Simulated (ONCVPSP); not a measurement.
**nobelium (No), ONCV: configuration errors across variants**

```json
{
 "Element": "nobelium (No)",
 "Generator": "ONCVPSP 4.0.1",
 "Type": "optimised norm-conserving Vanderbilt (ONCV)",
 "Functional": "PBE",
 "Relativity": "scalar-relativistic",
 "Frozen core": "[Xe] 4f14 5d10",
 "Valence charge": "24",
 "Reference configuration": "5f14 6s2 6p6 7s1 (charge +1)",
 "Partial waves": "6s+7s: rc 2.25 bohr, ncon 3, nbas 6, qcut 5.8 1/bohr, 2 projectors; 6p: rc 1.65 bohr, ncon 4, nbas 7, qcut 4.3 1/bohr, 1 projector; d scattering state at 0.02 Ha: rc 2.15 bohr, ncon 5, nbas 8, qcut 4.9 1/bohr, 1 projector; 5f: rc 1.25 bohr, ncon 4, nbas 9, qcut 15.7 1/bohr, 1 projector",
 "Local potential": "polynomial inside 0.90 bohr (lpopt 5, dvloc0 -1 Ha)",
 "Core correction": "polynomial model core, fcfact 0.75"
}
```

In the d channel the program set the typed energies aside and used 0.050 Ha.

All-electron excitation energies from the reference (eV): (1) 5f14 6s2 6p6 7s2 -6.885; (2) 5f14 6s2 6p6 7s0 12.940; (3) 5f13 6s2 6p6 7s0 41.652; (4) 5f13 6s2 6p6 6d1 7s2 0.813.

1 further variants failed, have other tests or too few solved ones, and are left out.

A true bound ghost makes a file unfit for plane-wave use even where its test errors are small: the radial tests pick states by their node count and pass the ghost by.

Errors AE − PS in meV (a dash: test not solved or not reliable):

```tsv
change	(1)	(2)	(3)	(4)	bound ghosts	GHOST(+) flags above zero
base	+5.3	-9.3	+41	+66	s, p, d	f
all radii but the core radius scaled by about 0.78 (s 1.74, p 1.28, d 1.68, f 0.98 bohr); local potential polynomial inside 0.70 bohr (lpopt 5, dvloc0 -1 Ha)	+5.3	-9.1	+40	+55	s, p, d	s
all radii but the core radius scaled by about 0.90 (s 2.04, p 1.50, d 1.94, f 1.12 bohr); local potential polynomial inside 0.82 bohr (lpopt 5, dvloc0 -1 Ha)	+5.3	-9.1	+32	+52	s, p, d	s
all radii but the core radius scaled by about 1.03 (s 2.32, p 1.70, d 2.22, f 1.28 bohr); local potential polynomial inside 0.92 bohr (lpopt 5, dvloc0 -1 Ha)	+5.3	-9.4	+39	+65	s, p, d	none
all radii but the core radius scaled by about 1.13 (s 2.54, p 1.86, d 2.42, f 1.42 bohr); local potential polynomial inside 1.02 bohr (lpopt 5, dvloc0 -1 Ha)	+5.3	-9.7	+32	+25	s, p, d	none
all radii but the core radius scaled by about 1.25 (s 2.80, p 2.06, d 2.68, f 1.56 bohr); local potential polynomial inside 1.12 bohr (lpopt 5, dvloc0 -1 Ha)	+5.2	-10	-32	+23	s, p	none
```

Problem. Give the same row for: all radii but the core radius scaled by about 0.96 (s 2.16, p 1.58, d 2.06, f 1.20 bohr); local potential polynomial inside 0.86 bohr (lpopt 5, dvloc0 -1 Ha).

Solution. +5.3, -9.2, +34, +57; bound ghosts: s, p, d; GHOST(+) flags above zero: none.

Cost: 7 timed runs behind this took 5.2 to 5.6 s of wall time each (median 5.5 s), on one thread (processor not recorded).
